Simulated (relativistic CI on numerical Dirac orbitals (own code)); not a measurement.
**Level scheme of Og¹¹⁰⁺**

These numbers are calculated, not measured: Dirac-Coulomb-Breit CI, separate exchange-only KLI orbitals for each configuration, model QED (radiative potential, 1s self-energy scaled to tabulated hydrogen-like ionisation energies up to Z = 110 and extrapolated), unscaled Slater integrals (own radial code, finite nucleus).

Configurations in the expansion (outside the closed core 1s2): 2s²2p⁴, 2s2p⁵, 2p⁶, 2s²2p³3s, 2s²2p³3p, 2s²2p³3d, 2p⁵3s, 2s2p⁴3s, 2s²2p³4s, 2p⁵3p, 2s²2p²3s², 2s²2p³4p, 2p⁵3d, 2s²2p³4d, 2s2p⁴3p, 2s²2p³4f, 2s²2p²3s3p, 2s2p⁴3d, 2s²2p³5s, 2s²2p²3s3d, 2s²2p³5p, 2s²2p²3p², 2s²2p³5d, 2s²2p³5f, 2s²2p³5g, 2s²2p²3p3d, 2s²2p²3d², 2s2p³3s², 2s2p⁴4s, 2s2p³3s3p, 2s2p⁴4p, 2s2p⁴4d, 2s2p³3s3d, 2s2p⁴4f, 2s2p³3p², 2s2p³3p3d. Levels of other configurations are missing.

The lowest level is 2s²2p⁴ ³P2, with 67 % of that term; Hund's rules for 2s²2p⁴ give ³P with J = 2, in agreement.

```tsv
No.	Configuration	Term	J	E (10³ cm⁻¹)	%	Next component (%)
1	2s²2p⁴	³P	2	0	67	33 ¹D
2	2s²2p⁴	¹S	0	1052	66	34 ³P
3	2s²2p⁴	³P	1	121921	100	
4	2s²2p⁴	¹D	2	121964	67	33 ³P
5	2s2p⁵	³P°	2	127237	100	
6	2s2p⁵	¹P°	1	128710	66	34 ³P°
7	2p³(2P°)3s	³P°	2	163014	50	23 ⁵S°
8	2p³(2P°)3s	¹P°	1	163175	33	28 ³D°
9	2p³(2P°)3p	³D	2	164662	26	22 ¹D
10	2p³(2P°)3p	³P	1	164698	33	19 ⁵P
11	2p³(2P°)3p	³D	3	199938	52	23 ⁵P
12	2p³(4S°)3p	³P	1	199966	34	29 ¹P
13	2p³(2P°)3p	³P	2	200430	46	22 ¹D
14	2p³(2D°)3p	³P	0	200887	67	33 ¹S
15	2p³(2P°)3d	³D°	2	201614	33	28 ³F°
16	2p³(2P°)3d	³F°	3	201688	27	24 ¹F°
17	2p³(2P°)3d	³D°	1	201792	37	27 ³P°
18	2p³(2P°)3d	³P°	0	201960	66	23 ⁵D°
19	2p³(2P°)3d	³F°	4	207897	53	23 ⁵D°
20	2p³(4S°)3d	³D°	2	208080	33	28 ³P°
21	2p³(2P°)3d	³D°	3	208255	49	20 ¹F°
22	2p³(2P°)3d	¹P°	1	208504	31	29 ³D°
23	2s²2p⁴	³P	0	245459	66	33 ¹S
24	2s2p⁵	³P°	0	249890	100	
25	2s2p⁵	³P°	1	250170	66	34 ¹P°
26	2p³(2P°)4s	³P°	2	256473	50	23 ⁵S°
27	2p³(2P°)4s	¹P°	1	256524	33	28 ³D°
28	2p⁶	¹S	0	256777	99	1 2s²2p⁴ ³P
29	2p³(2P°)4p	³D	2	257114	26	22 ¹D
30	2p³(2P°)4p	³P	1	257130	33	19 ⁵P
31	2p³(2P°)4p	³D	3	271495	52	23 ⁵P
32	2p³(4S°)4p	³P	1	271506	34	29 ¹P
33	2p³(2P°)4p	³P	2	271644	47	22 ¹D
34	2p³(2D°)4p	³P	0	271823	67	33 ¹S
35	2p³(2P°)4d	³D°	2	272125	33	28 ³F°
36	2p³(2P°)4d	³F°	3	272152	27	24 ¹F°
37	2p³(2P°)4d	³D°	1	272189	37	27 ³P°
38	2p³(2P°)4d	³P°	0	272253	66	23 ⁵D°
39	2p³(2P°)4d	³F°	4	274835	53	23 ⁵D°
40	2p³(4S°)4d	³D°	2	274901	33	28 ³P°
41	2p³(2P°)4d	³D°	3	274965	49	20 ¹F°
42	2p³(2P°)4d	¹P°	1	275062	31	29 ³D°
43	2p³(2P°)4f	³F	3	275114	33	31 ³G
44	2p³(2P°)4f	³G	4	275136	27	25 ¹G
45	2p³(2P°)4f	³F	2	275150	44	21 ³D
```

Energies count from the lowest computed level; ° marks odd parity. Percentages are summed over parent terms; the parents shown are those of the largest component, closed shells are left out there.

The mean weight of the leading LS term, summed over parents, in these 45 levels is 50 %, and that of the leading jj configuration (from the same eigenvectors) 100 %, so jj coupling describes them better and the LS labels are nominal.

At this charge energies of transitions that change n are usually good to better than 1 %, and those within a shell (Δn = 0) to a few per cent.

LS names give the leading component of a level, which can be under half, so a name can repeat, a term be missing and a line seem to break the LS rules.

Run time: the calculation behind this needed 5.4 s of wall time on one thread (processor not recorded).
